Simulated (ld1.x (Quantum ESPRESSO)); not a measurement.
# Es (Z = 99): TM pseudisation with PBE, non-relativistic reference atom.

The input file (ld1.x (Quantum ESPRESSO) 7.5):

```
&input
   title='Es', zed=99., rel=0, dft='PBE', iswitch=3,
   config='[Rn] 5f10 6d1 7s1 7p0',
   nld=3, rlderiv=3.00, eminld=-6.0, emaxld=5.0, deld=0.02
 /
 &inputp
   pseudotype=2, tm=.true., lloc=0,
   nlcc=.false.,
   file_pseudopw='Es.UPF', file_wfcaegen='ae.wfc', file_wfcncgen='nc.wfc', file_beta='beta', file_chi='chi'
 /
3
6P  2  1   6.00   0.00  2.40  2.40  0.0
6D  3  2   1.00   0.00  2.75  2.75  0.0
6S  1  0   2.00   0.00  1.40  1.40  0.0
 &test
   configts(1)='6s2 6p6 6d1 7s1 7p0'
 /
```

Command:

```bash
ld1.x < Es.in > Es.out
```

Output (shortened: banner, matrices, multipoles, cross overlaps and the repeated all-electron block are left out):

```
[... start of the log left out ...]
     s(5D/5D) =  1.000000  <r> =   0.7588  <r2> =    0.6528  r(max) =   0.6907
     s(4F/4F) =  1.000000  <r> =   0.3055  <r2> =    0.1081  r(max) =   0.2509
     s(6P/6P) =  1.000000  <r> =   1.7041  <r2> =    3.2685  r(max) =   1.4991
     s(5F/5F) =  1.000000  <r> =   1.0211  <r2> =    1.2508  r(max) =   0.8024
     s(6D/6D) =  1.000000  <r> =   2.5991  <r2> =    7.9291  r(max) =   2.0236
     s(7S/7S) =  1.000000  <r> =   4.0338  <r2> =   18.1967  r(max) =   3.5515
     s(7P/7P) =  1.000000  <r> =   4.9261  <r2> =   27.1833  r(max) =   4.3379

     ------------------------ End of All-electron run ------------------------

     --------------------- Generating NC pseudopotential ---------------------

      Generating local pot.: lloc=0, matching radius rcloc =   1.4000

      Wfc   6P  rcut= 2.411  Using Troullier-Martins method

      Wfc   6D  rcut= 2.732  Using Troullier-Martins method

       Warning: n=2, l=0 expected 1 nodes, found 0
       Setting wfc to zero for this iteration
       (This warning will only be printed once per wavefunction)

     ------------------- End of pseudopotential generation -------------------

     Computing logarithmic derivative in   3.00011

       Warning: n=2, l=1 expected 0 nodes, found 1
       Setting wfc to zero for this iteration
       (This warning will only be printed once per wavefunction)

 %%%%%%%%%%%%%%%%%%%%%%%%%%%%%%%%%%%%%%%%%%%%%%%%%%%%%%%%%%%%%%%%%%%%%%%%%%%%%%
     Error in routine run_pseudo (1):
     Errors in PS-KS equation
 %%%%%%%%%%%%%%%%%%%%%%%%%%%%%%%%%%%%%%%%%%%%%%%%%%%%%%%%%%%%%%%%%%%%%%%%%%%%%%

     stopping ...
```

The run stopped because the pseudo-atom solver did not find the valence states with the expected number of nodes, which is the usual sign of a ghost state.

The run took about 0.33 s on one core of a shared server CPU.
